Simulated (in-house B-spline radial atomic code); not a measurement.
Ionisation energies with and without relativity, with size and susceptibility from the Dirac run. Dirac energy differences include first-order Breit, QED and recoil terms. NIST's values go from ground level to ground level; the uncertainty of those that are theory runs from under 0.1 % in few-electron ions to several per cent in heavy many-electron ones. Computed with a B-spline radial code for spherical atoms: non-relativistic Hartree-Fock and Dirac-Hartree-Fock, averages of the configuration (point nuclei without relativity, finite nuclei with it).

For ions that NIST doesn't list, the configuration is carried over from the isoelectronic series.

```tsv
ion	configuration	configuration after	ionisation non-relativistic (eV)	ionisation Dirac Breit and QED (eV)	tabulated value (eV)	tabulated kind	radius at density 0.001 (bohr)	diamagnetic susceptibility (10⁻⁶ cm³/mol)
N6+	1s1	bare	666.7	667.0	667.0461	tabulated theory	0.8283	-0.048415
P6+	[He] 2s2 2p5	[He] 2s2 2p4	265.2	265.2	263.57	semi-empirical	1.537	-1.5173
As6+	[Ar] 3d9	[Ar] 3d8	150.7	149.8	147	tabulated theory	2.015	-6.4006
Sb6+	[Kr] 4d9	[Kr] 4d8	120.6	119.4	117	tabulated theory	2.471	-14.523
Bi6+	[Xe] 4f14 5d9	[Xe] 4f14 5d8	108.2	106.0	103	tabulated theory	2.711	-22.611
Mc6+	[Rn] 5f14 6d7 7s2	[Rn] 5f14 6d6 7s2	104.7	98.0	-	-	3.183	-36.271
```

Cost: 22 timed runs behind this took 0.01 to 2 s of wall time each (median 0.18 s), on one thread (processor not recorded).
